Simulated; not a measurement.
Consider the redistribution: `[F][GaH][SeH]` + `NB(O)CO` → `NB([SeH])CO` + `[OH][GaH][F]`.

Isolated molecules relaxed with PBE0-D4/def2-TZVP; ΔE leaves out vibrations. CCSD(T)/CBS adds triple-zeta CCSD(T) − MP2 to the extrapolated MP2 energy (def2 sets, frozen cores). Functionals use def2-TZVPP. For Ga, Se outer-core shells are correlated without core-valence functions, which leaves a few kJ/mol of doubt a bond. Scalar relativity is left out up to krypton. Each species was taken in one conformer, which may not be the lowest.

```json
{"level": "ωB97X-V", "ΔE (eV)": "0.98"}
{"level": "B2PLYP", "ΔE (eV)": "0.99"}
{"level": "PBE", "ΔE (eV)": "0.99"}
{"level": "PBE0", "ΔE (eV)": "1.05"}
```

(1) What does CCSD(T)/CBS give? (An estimate is asked.)

Largest T1 diagnostic among the species: 0.015.

Answers

(1) Computed: +0.95 eV. The listed levels differ from it by 0.03, 0.04, 0.04, 0.10 eV.

In def2-TZVPP, CCSD(T) changes the Hartree–Fock value by −0.26 eV (the triples alone add −0.04 eV) and MP2 changes it by −0.31 eV. The D4 term adds −0.04 eV with B3LYP and −0.02 eV with PBE0; it sums over pairs of atoms, weighted by their polarisabilities, and B3LYP, whose exchange is more repulsive, gets the larger term.

B3LYP here is the variant with VWN-RPA as its local correlation; programs differ in this.

CCSD(T)/CBS has its own doubt, a few kJ/mol and more with outer-core shells, so smaller differences from it don't rank the levels.

Wall-clock times of runs on species here (5 to 11 atoms): PBE0-D4/def2-TZVPP single point (4 runs), 2.1 to 3.5 s each on 2 to 4 threads; CCSD(T)/def2-TZVPP single point (4 runs), 9 s to 4.9 min each on 2 to 4 threads, plus one NVIDIA H100 GPU for one of the runs. The processor was Arm Neoverse V2 (where recorded). Some hosts and some GPUs were shared, and the program was a development build.
